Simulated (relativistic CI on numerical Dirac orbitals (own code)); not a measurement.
# Electric-dipole lines of Cf¹⁹⁺

Calculated at this level of theory: Dirac-Coulomb-Breit CI, separate exchange-only KLI orbitals for each configuration, model QED (radiative potential, 1s self-energy scaled to tabulated hydrogen-like ionisation energies), unscaled Slater integrals (own radial code, finite nucleus).

CI space (outside the closed core [Kr] 4d10 4f14 5s2): 5p⁶5d¹⁰6s, 5p⁶5d¹⁰5f, 5p⁶5d¹⁰6p, 5p⁶5d¹⁰6d, 5p⁶5d⁹6s5f, 5p⁶5d¹⁰6f, 5p⁶5d⁹6s², 5p⁶5d¹⁰6g, 5p⁶5d¹⁰5g, 5p⁶5d¹⁰7s, 5p⁶5d⁹6s5g, 5p⁶5d⁹6s6p, 5p⁵5d¹⁰6s5f, 5p⁶5d¹⁰7p, 5p⁶5d¹⁰7d, 5p⁶5d⁹6s6d, 5p⁶5d¹⁰8s, 5p⁶5d¹⁰8p, 5p⁵5d¹⁰6s5g. Double excitations out of closed p, d and f shells are left out; levels of such configurations are missing from the list, as are those of other unlisted configurations, and high levels can miss mixing partners.

```tsv
λ vac (Å)	Lower	Upper	A (s⁻¹)	gf	Branching (%)
57.392	5p⁶5d⁹6s5f ²H°9/2 [40]	5p⁵5d¹⁰6s5f ⁴G7/2 [177]	1.51e+12	5.97e+00	49.5
57.414	5p⁶5d⁹6s5f ²H°11/2 [46]	5p⁵5d¹⁰6s5f ²G9/2 [181]	1.50e+12	7.41e+00	49.1
66.904	5p⁶5d¹⁰6s ²S1/2 [1]	5p⁶5d¹⁰7p ²P°3/2 [71]	4.52e+12	1.21e+01	98.4
68.226	5p⁶5d¹⁰6s ²S1/2 [1]	5p⁶5d⁹6s5f ²P°1/2 [69]	7.69e+12	1.07e+01	99.9
69.974	5p⁶5d¹⁰6s ²S1/2 [1]	5p⁶5d¹⁰7p ²P°3/2 [66]	3.59e+12	1.05e+01	98.5
84.387	5p⁶5d⁹6s5f ²P°1/2 [12]	5p⁵5d¹⁰6s5f ²D3/2 [159]	6.32e+11	2.70e+00	28.9
84.687	5p⁶5d⁹6s5f ⁴P°3/2 [10]	5p⁵5d¹⁰6s5f ⁴D3/2 [150]	7.08e+11	3.05e+00	41.2
87.474	5p⁶5d⁹6s5f ⁴H°11/2 [14]	5p⁵5d¹⁰6s5f ⁴G9/2 [144]	5.19e+11	5.95e+00	49.6
87.623	5p⁶5d⁹6s5f ²H°9/2 [15]	5p⁵5d¹⁰6s5f ²G7/2 [145]	3.94e+11	3.62e+00	32.0
87.662	5p⁶5d⁹6s5f ⁴H°13/2 [16]	5p⁵5d¹⁰6s5f ⁴G11/2 [147]	4.48e+11	6.19e+00	48.9
94.919	5p⁶5d⁹6s5f ⁴H°7/2 [36]	5p⁶5d⁹6s5g ⁴I9/2 [152]	5.08e+11	6.86e+00	58.9
95.256	5p⁶5d⁹6s5f ²H°9/2 [15]	5p⁶5d⁹6s5g ²I11/2 [132]	6.61e+11	1.08e+01	91.5
95.281	5p⁶5d⁹6s5f ²G°7/2 [21]	5p⁶5d⁹6s5g ²G9/2 [140]	2.66e+11	3.63e+00	43.0
95.356	5p⁶5d⁹6s5f ²H°9/2 [40]	5p⁶5d⁹6s5g ⁴I11/2 [155]	5.42e+11	8.87e+00	74.4
95.362	5p⁶5d⁹6s5f ⁴G°9/2 [20]	5p⁶5d⁹6s5g ⁴H11/2 [138]	3.38e+11	5.53e+00	46.3
95.549	5p⁶5d⁹6s5f ⁴H°11/2 [14]	5p⁶5d⁹6s5g ⁴I13/2 [129]	5.95e+11	1.14e+01	83.3
96.169	5p⁶5d⁹6s5f ²G°7/2 [53]	5p⁶5d⁹6s5g ²H9/2 [173]	5.70e+11	7.91e+00	50.1
96.608	5p⁶5d⁹6s5f ²G°9/2 [51]	5p⁶5d⁹6s5g ²H11/2 [169]	5.88e+11	9.88e+00	63.7
96.620	5p⁶5d¹⁰5f ²F°5/2 [2]	5p⁶5d¹⁰5g ²G7/2 [38]	6.93e+11	7.76e+00	96.6
96.813	5p⁶5d⁹6s5f ²H°11/2 [23]	5p⁶5d⁹6s5g ²I13/2 [133]	5.82e+11	1.15e+01	83.0
96.827	5p⁶5d⁹6s5f ⁴F°7/2 [18]	5p⁶5d⁹6s5g ⁴G9/2 [127]	2.82e+11	3.96e+00	59.4
96.883	5p⁶5d⁹6s5f ⁴H°13/2 [16]	5p⁶5d⁹6s5g ⁴I15/2 [126]	6.98e+11	1.57e+01	100.0
96.980	5p⁶5d⁹6s5f ²H°9/2 [49]	5p⁶5d⁹6s5g ²I11/2 [160]	5.06e+11	8.55e+00	70.0
97.300	5p⁶5d⁹6s5f ²H°11/2 [46]	5p⁶5d⁹6s5g ²I13/2 [157]	7.03e+11	1.40e+01	99.7
97.596	5p⁶5d⁹6s5f ²G°9/2 [29]	5p⁶5d⁹6s5g ²H11/2 [142]	5.46e+11	9.36e+00	76.5
97.607	5p⁶5d⁹6s5f ⁴G°11/2 [26]	5p⁶5d⁹6s5g ⁴H13/2 [136]	6.11e+11	1.22e+01	85.6
98.431	5p⁶5d⁹6s5f ²F°7/2 [27]	5p⁶5d⁹6s5g ²G9/2 [135]	3.85e+11	5.59e+00	63.3
98.584	5p⁶5d⁹6s5f ²F°5/2 [30]	5p⁶5d⁹6s5g ²G7/2 [139]	4.09e+11	4.77e+00	69.2
98.703	5p⁶5d¹⁰5f ²F°7/2 [3]	5p⁶5d¹⁰5g ²G9/2 [37]	6.88e+11	1.00e+01	100.0
98.834	5p⁶5d⁹6s5f ⁴F°9/2 [25]	5p⁶5d⁹6s5g ⁴G11/2 [130]	2.42e+11	4.25e+00	47.4
138.99	5p⁶5d¹⁰5f ²F°7/2 [3]	5p⁶5d¹⁰6d ²D5/2 [7]	8.92e+10	1.55e+00	47.6
159.93	5p⁶5d⁹6s6p ⁴F°7/2 [34]	5p⁶5d⁹6s6d ⁴G9/2 [86]	1.87e+11	7.16e+00	60.3
161.78	5p⁶5d¹⁰6p ²P°1/2 [4]	5p⁶5d¹⁰6d ²D3/2 [6]	1.95e+11	3.06e+00	65.0
193.52	5p⁶5d⁹6s² ²D3/2 [11]	5p⁶5d⁹6s6p ²D°3/2 [78]	1.68e+11	3.77e+00	98.7
193.54	5p⁶5d⁹6s² ²D5/2 [8]	5p⁶5d⁹6s6p ²D°5/2 [70]	1.62e+11	5.45e+00	97.9
196.88	5p⁶5d⁹6s² ²D3/2 [11]	5p⁶5d⁹6s6p ²F°5/2 [77]	1.55e+11	5.42e+00	99.6
197.81	5p⁶5d⁹6s² ²D5/2 [8]	5p⁶5d⁹6s6p ²F°7/2 [68]	1.56e+11	7.31e+00	99.4
198.61	5p⁶5d⁹6s² ²D5/2 [8]	5p⁶5d⁹6s6p ²P°3/2 [67]	1.47e+11	3.49e+00	64.1
203.94	5p⁶5d¹⁰6d ²D3/2 [6]	5p⁶5d¹⁰6f ²F°5/2 [59]	1.67e+11	6.23e+00	93.0
207.96	5p⁶5d¹⁰6s ²S1/2 [1]	5p⁶5d¹⁰6p ²P°3/2 [5]	6.36e+10	1.65e+00	100.0
217.36	5p⁶5d¹⁰6d ²D5/2 [7]	5p⁶5d¹⁰6f ²F°7/2 [60]	1.55e+11	8.77e+00	97.6
225.42	5p⁶5d⁹6s6p ⁴F°9/2 [61]	5p⁶5d⁹6s6d ⁴G11/2 [92]	1.07e+11	9.80e+00	50.3
229.03	5p⁶5d¹⁰6f ²F°5/2 [59]	5p⁶5d¹⁰6g ²G7/2 [81]	1.50e+11	9.41e+00	81.6
233.46	5p⁶5d¹⁰6f ²F°7/2 [60]	5p⁶5d¹⁰6g ²G9/2 [82]	1.52e+11	1.25e+01	89.4
235.81	5p⁶5d¹⁰6p ²P°3/2 [5]	5p⁶5d¹⁰6d ²D5/2 [7]	9.38e+10	4.69e+00	50.0
```

Terms are leading LS components. Brackets give the number of a level in order of energy, since labels repeat. The list gives strong lines, with weight on those to low levels, without lines whose two gauges differ by over a factor of 2.5, among the lowest 183 of 207 levels, so that lines to higher ones, which can be the strongest, are missing. Levels whose partners in the same complex of configurations lie outside the list can be far off, and so can their lines. Rates are taken at the computed energies, electric ones in the length gauge.

At this charge transitions that keep the count of f electrons are usually good to a few per cent. Levels that differ in their count of f electrons can be misplaced by several ten thousand cm⁻¹, since the correlation energy of f electrons is missing or only estimated; rates across such gaps can be off by orders of magnitude.

From the table, what is the radiative lifetime of 5p⁶5d¹⁰6d ²D5/2?

The listed rates from this level add up to about 1.83e+11 s⁻¹, 98 % of its decay; with all channels τ = 5.34e-12 s.

LS names give the leading component of a level, which can be under half, so a name can repeat, a term be missing and a line seem to break the LS rules.

The run behind this needed 2.7 s of wall time on one thread of Intel Xeon Platinum 8375C (Ice Lake). The host was shared with other jobs, which can slow a run.
